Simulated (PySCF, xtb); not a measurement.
C2H7AlO, SMILES [CH3][Al]([CH3])[OH]. The values are those of a single conformer.

Harmonic wavenumbers (cm⁻¹) from xtb with GFN2-xTB at its own minimum, in rising order: 60, 63, 133, 164, 198, 389, 474, 510, 513, 546, 630, 631, 679, 892, 1291, 1301, 1457, 1461, 1462, 1466, 2940, 2943, 2949, 2954, 2972, 2978, 3776.

Task: What does TPSSh-D3(BJ)/def2-SVP (PySCF) give at its own minimum? (The exact figures need the calculation; the answer reports its results.)

Result: 15, 43, 161, 194, 214, 396, 541, 556, 583, 614, 686, 715, 726, 871, 1231, 1233, 1442, 1443, 1448, 1453, 3008, 3012, 3084, 3088, 3106, 3117, 3882. Paired by order, the mean absolute difference is 58 cm⁻¹ and the zero-point energies are 51.2 and 52.7 kcal/mol.
